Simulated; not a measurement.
O3+, configuration [He] 2s2 2p1 (the NIST ground configuration).

All-electron calculation, non-relativistic Kohn-Sham, LDA (Slater exchange, Perdew-Wang correlation), spin-polarised, spherical densities, point nucleus; open shells are filled with parallel spins first. Program: a radial shooting solver on a logarithmic mesh with Libxc functionals.

Energy parts (hartree):
total: -70.66553
kinetic: 70.42089
electron-nucleus: -156.52855
Hartree: 21.61440
exchange-correlation: -6.17227

Orbitals (lengths in bohr, moments of r in powers of bohr):
\begin{tabular}{lrrrr}
orbital & occ. & eigenvalue (hartree) & <r> & <r^4> \\ \hline
1s up & 1 & -21.42005 & 0.2006 & 0.007691 \\
1s down & 1 & -21.37420 & 0.2001 & 0.007610 \\
2s up & 1 & -2.94783 & 0.9765 & 2.210 \\
2s down & 1 & -2.84716 & 0.9889 & 2.342 \\
2p up & 1 & -2.43776 & 0.9107 & 2.098 \\
2p down & 0 & -2.32767 & 0.9284 & 2.298 \\
3s up & 0 & -0.89644 & 2.643 & 95.21 \\
3s down & 0 & -0.87815 & 2.687 & 101.6 \\
3p up & 0 & -0.76954 & 2.748 & 118.4 \\
3p down & 0 & -0.75129 & 2.808 & 128.7 \\
\end{tabular}

The highest occupied level is 2p up at -66.335 eV. The spin density at the nucleus is -0.0659 e/bohr^3 (1s -0.4457, 2s 0.3798), a Fermi contact field of -3.45 T. The density falls to 0.001 e/bohr^3 at r = 2.33 bohr. Summed over all electrons, <r^2> = 3.407 bohr^2, which gives a Langevin (diamagnetic) susceptibility term of -2.7 x 10^-6 cm^3/mol. For comparison, the ionisation energy in NIST's Atomic Spectra Database is 77.414 eV (measured). In exact Kohn-Sham theory the highest level is minus the ionisation energy, but local and semilocal functionals leave it too shallow, through self-interaction and a potential that decays too fast; potentials with the right tail come closer.

Run time: the run behind this took 0.06 s on one thread (processor not recorded).
